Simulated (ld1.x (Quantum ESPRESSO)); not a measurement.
## Building the ultrasoft potential for technetium (PBEsol, fully relativistic).

ld1.x (Quantum ESPRESSO) 7.5 input, shortened:

```
&input
   title='Tc', zed=43., rel=2, dft='PBESOL', iswitch=3,
   config='[Kr] 4d5 5s2 5p0', rel_dist='average'
 /
 &inputp
   pseudotype=3, tm=.true., lloc=-1, rcloc=1.45,
   nlcc=.true., new_core_ps=.true., rcore=0.70,
   which_augfun='PSQ', rmatch_augfun=1.20
 /
6
4S  1  0   2.00   0.00  1.40  1.45  0.0
5S  2  0   2.00   0.00  1.40  1.45  0.0
4P  2  1   6.00   0.00  1.55  1.75  0.0
5P  3  1   0.00   0.00  1.55  1.75  0.0
4D  3  2   5.00   0.00  1.10  1.50  0.0
4D  3  2   0.00   0.50  1.10  1.50  0.0
 &test
   configts(1)='4s2 4p6 4d5 5s2 5p0'
 /
```

Open shells are filled in proportion to 2j + 1 (rel_dist='average').

(1) Is a potential produced?

Answers

(1) No. ld1.x (Quantum ESPRESSO) 7.5 stopped with "chargeps: negative rho": the spherical valence density built from the smooth waves and the augmentation charge turned negative at some radius.

The run behind this lasted 0.15 s of wall time on one thread (processor not recorded).
